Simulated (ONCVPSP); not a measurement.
Which change was made? (Fr, ONCV)

ONCVPSP 4.0.1 input, shortened (lines: element, Z, core and valence counts, functional; n l f; lmax; l rc ep ncon nbas qcut; lloc lpopt rc5 dvloc0; l nproj debl; icmod fcfact rcfact), PBEsol, scalar-relativistic:

```
  Fr 87.00   13    3  -116133      upf
    1    0    2.00
    2    0    2.00
    2    1    6.00
    3    0    2.00
    3    1    6.00
    3    2   10.00
    4    0    2.00
    4    1    6.00
    4    2   10.00
    4    3   14.00
    5    0    2.00
    5    1    6.00
    5    2   10.00
    6    0    2.00
    6    1    6.00
    7    0    1.00
    2
    0    3.15    0.00    4    8    4.80
    1    2.75    0.00    5   10    5.10
    2    3.45    0.11    4    7    2.40
    4    3    2.15    3.00
    0    3    2.90
    1    2    3.50
    2    2    0.30
    1    0.25    0.00
```

In the d channel the program set the typed energies aside and used 0.050, 0.350 Ha.

Cutoffs, loose and tight: the cutoffs (Ha) at which the residual kinetic energy of the hardest occupied pseudo-wave falls to 1 and 0.1 mHa per electron. They do not see the model core or the augmentation charge, which bear on the density cutoff. Test errors are all-electron minus pseudo excitation energies from the reference, over the configurations 6s2 6p6 7s0; 6s2 6p6 7s0.5; 6s2 6p6 7s0 7p1; 6s2 6p5 7s1; variants that change the core or the reference have their own tests.

The base gives: outcome: generated, projector energies reset by the program; cutoff, loose: 8.4 Ha; cutoff, tight: 10 Ha; bound ghosts: none; GHOST(+) flags above zero: none; largest test error (meV): -16.

After one change the result is: outcome: generated, projector energies reset by the program; cutoff, loose: 6.7 Ha; cutoff, tight: 8.8 Ha; bound ghosts: none; GHOST(+) flags above zero: none; largest test error (meV): -28. Which change was it?
A. all radii but the core radius scaled by about 1.19 (s 3.74, p 3.28, d 4.10 bohr); local potential polynomial inside 2.56 bohr (lpopt 3, dvloc0 3 Ha)
B. all radii but the core radius scaled by about 0.78 (s 2.44, p 2.14, d 2.68 bohr); local potential polynomial inside 1.66 bohr (lpopt 3, dvloc0 3 Ha)
C. all radii but the core radius scaled by about 1.31 (s 4.12, p 3.60, d 4.52 bohr); local potential polynomial inside 2.82 bohr (lpopt 3, dvloc0 3 Ha)

A. The others give: all radii but the core radius scaled by about 0.78 (s 2.44, p 2.14, d 2.68 bohr); local potential polynomial inside 1.66 bohr (lpopt 3, dvloc0 3 Ha) → outcome: generated; cutoff, loose: 10.0 Ha; cutoff, tight: 12 Ha; bound ghosts: none; GHOST(+) flags above zero: s; largest test error (meV): -15 | all radii but the core radius scaled by about 1.31 (s 4.12, p 3.60, d 4.52 bohr); local potential polynomial inside 2.82 bohr (lpopt 3, dvloc0 3 Ha) → outcome: generated, projector energies reset by the program; cutoff, loose: 5.7 Ha; cutoff, tight: 8.0 Ha; bound ghosts: s; GHOST(+) flags above zero: none; largest test error (meV): -24.

Timing: 4 timed runs behind this took 5.1 to 7.1 s of wall time each, on one thread (processor not recorded).
